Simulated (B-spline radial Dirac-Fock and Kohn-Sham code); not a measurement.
## Elastic scattering of 10 keV electrons by neutral dubnium

Method: relativistic (Dirac) partial waves in the static field of the Dirac-Fock atom with Furness-McCarthy exchange, without polarisation or absorption potentials. Computed with a radial B-spline solver.

| θ (°) | dσ/dΩ (Å²/sr) | Sherman function |
| --- | --- | --- |
| 0 | 128 | 0.000 |
| 1 | 96.2 | 0.000 |
| 2 | 50.6 | 0.000 |
| 3 | 25.4 | 0.000 |
| 5 | 7.97 | 0.000 |
| 7 | 3.14 | 0.000 |
| 10 | 1.09 | -0.002 |
| 15 | 0.350 | -0.006 |
| 20 | 0.158 | -0.003 |
| 25 | 0.0825 | 0.013 |
| 30 | 0.0482 | 0.035 |
| 40 | 0.0210 | 0.037 |
| 50 | 0.0115 | -0.068 |
| 60 | 0.00788 | -0.158 |
| 70 | 0.00619 | -0.096 |
| 80 | 0.00489 | 0.086 |
| 90 | 0.00353 | 0.299 |
| 100 | 0.00226 | 0.454 |
| 110 | 0.00145 | 0.314 |
| 120 | 0.00139 | -0.250 |
| 130 | 0.00222 | -0.480 |
| 140 | 0.00379 | -0.394 |
| 150 | 0.00573 | -0.269 |
| 160 | 0.00761 | -0.164 |
| 170 | 0.00895 | -0.077 |
| 180 | 0.00944 | 0.000 |

The total elastic cross section is 1.12 Å², the first transport cross section 0.0638 Å² and the second, weighted with (3/2) sin²θ, 0.0920 Å². The mean deflection is ⟨1 − cos θ⟩ = 0.0571, and 1.7 % of the collisions scatter beyond 90°.

On this grid of angles the cross section has a minimum near 120°.
